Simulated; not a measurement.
Kr XVIII, 19 electrons, occupied as [Ar] 3d1. Method: scalar-relativistic Kohn-Sham, revPBE, spin-polarised, spherical densities, finite nucleus; open shells are filled with parallel spins first; Fermi nuclear charge, rms radius 4.1884 fm; computed with a radial shooting solver on a logarithmic mesh with Libxc functionals.

Unscreened Slater integrals over Kohn-Sham orbitals (eV). They are taken over the spin-up orbitals.

integral,value
"F0(3d,3d)",56.967
"F2(3d,3d)",29.015
"F4(3d,3d)",18.665
"F0(3d,3p)",53.818
"F2(3d,3p)",26.215
"G1(3d,3p)",29.323
"G3(3d,3p)",19.201
"F0(3d,3s)",53.354
"G2(3d,3s)",22.284
"F0(3d,2p)",73.312
"F2(3d,2p)",20.098
"G1(3d,2p)",17.720
"G3(3d,2p)",10.170
"F0(3p,3p)",51.945
"F2(3p,3p)",26.294
"F0(3p,3s)",51.498
"G1(3p,3s)",33.837
"F0(3p,2p)",69.205
"F2(3p,2p)",16.354
"G0(3p,2p)",6.4973
"G2(3p,2p)",7.0252
"F0(3s,3s)",51.161
"F0(3s,2p)",67.307
"G1(3s,2p)",6.4717
"F0(2p,2p)",155.85
"F2(2p,2p)",73.853

Derived for the open shells (J is the average intra-shell exchange parameter used in DFT+U). 3d: Racah B = F2/49 - 5 F4/441 = 0.3805 eV, C = 35 F4/441 = 1.481 eV, C/B = 3.89, F4/F2 = 0.643, J = (F2 + F4)/14 = 3.406 eV.

The run behind this took 0.11 s on one thread (processor not recorded).
